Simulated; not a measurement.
Np9+, 84 electrons, occupied as [Hg] 5f1 6p3.

Calculated with a radial shooting solver on a logarithmic mesh with Libxc functionals: scalar-relativistic Kohn-Sham, OLYP, spin-polarised, spherical densities, finite nucleus; open shells are filled with parallel spins first (spin-orbit coupling, left out, can overturn this in heavy ions); Fermi nuclear charge, rms radius 5.7436 fm.

Energy parts (eV):
| part | energy |
|---|---|
| total | -782024.21 |
| kinetic | 922635.61 |
| electron-nucleus | -1971201.10 |
| Hartree | 279763.41 |
| exchange-correlation | -13222.13 |

Orbitals (lengths in bohr, moments of r in powers of bohr; <r^-3> diverges for s and p1/2; r(max) is where P^2 peaks):
\begin{tabular}{lrrrrr}
orbital & occ. & eigenvalue (eV) & <r^-3> & <r> & r(max) \\ \hline
1s up & 1 & -119142.4 & - & 0.01344 & 0.007973 \\
1s down & 1 & -119142.2 & - & 0.01344 & 0.007973 \\
2s up & 1 & -22488.90 & - & 0.05640 & 0.04752 \\
2s down & 1 & -22488.79 & - & 0.05640 & 0.04752 \\
2p up & 3 & -18652.46 & 49720 & 0.05269 & 0.04071 \\
2p down & 3 & -18652.29 & 49720 & 0.05269 & 0.04071 \\
3s up & 1 & -5799.676 & - & 0.1455 & 0.1346 \\
3s down & 1 & -5799.400 & - & 0.1455 & 0.1346 \\
3p up & 3 & -4736.771 & 12110 & 0.1499 & 0.1375 \\
3p down & 3 & -4736.474 & 12110 & 0.1499 & 0.1375 \\
3d up & 5 & -3827.251 & 1335 & 0.1364 & 0.1124 \\
3d down & 5 & -3826.997 & 1335 & 0.1364 & 0.1124 \\
4s up & 1 & -1585.150 & - & 0.3146 & 0.2993 \\
4s down & 1 & -1584.865 & - & 0.3146 & 0.2993 \\
4p up & 3 & -1237.584 & 3209 & 0.3392 & 0.3204 \\
4p down & 3 & -1237.296 & 3209 & 0.3392 & 0.3204 \\
4d up & 5 & -892.3773 & 323.2 & 0.3516 & 0.3232 \\
4d down & 5 & -892.0576 & 323.2 & 0.3515 & 0.3232 \\
4f up & 7 & -528.3606 & 72.69 & 0.3464 & 0.2798 \\
4f down & 7 & -527.9818 & 72.72 & 0.3463 & 0.2798 \\
5s up & 1 & -453.8606 & - & 0.6502 & 0.6193 \\
5s down & 1 & -452.9610 & - & 0.6499 & 0.6194 \\
5p up & 3 & -344.7612 & 782.6 & 0.7295 & 0.6875 \\
5p down & 3 & -343.7621 & 784.3 & 0.7282 & 0.6875 \\
5d up & 5 & -230.3129 & 66.21 & 0.8429 & 0.7720 \\
5d down & 5 & -228.8729 & 66.99 & 0.8375 & 0.7711 \\
6s up & 1 & -164.8238 & - & 1.320 & 1.265 \\
6s down & 1 & -160.1523 & - & 1.316 & 1.252 \\
6p up & 3 & -132.2611 & 190.3 & 1.508 & 1.446 \\
6p down & 0 & -127.4947 & 186.4 & 1.529 & 1.442 \\
5f up & 1 & -122.7623 & 9.152 & 1.106 & 0.9509 \\
5f down & 0 & -119.8646 & 9.570 & 1.091 & 0.9379 \\
\end{tabular}

The highest occupied level is 5f up at -122.76 eV. The configuration is held as typed, so some empty levels lie below it. Summed over all electrons, <r^2> = 30.15 bohr^2, which gives a Langevin (diamagnetic) susceptibility term of -23.9 x 10^-6 cm^3/mol. The spin density at the nucleus is -65.52 e/bohr^3 (1s -9.52, 2s 2.00, 3s -1.18, 4s 3.87, 5s -4.49, 6s -56.20). For comparison, the ionisation energy in NIST's Atomic Spectra Database is 136 eV (theoretical). In exact Kohn-Sham theory the highest level is minus the ionisation energy; the functional's error, spin-orbit coupling or QED terms that a run lacks, the filling of open shells and the uncertainty of a tabulated value can all part the two. The electron density at the nucleus is 7.472e+06 e/bohr^3 (large components only). Spin moment in Bohr magnetons: 4. The density falls to 0.001 e/bohr^3 at r = 2.83 bohr.

The run behind this took 0.29 s of wall time on one thread (processor not recorded).
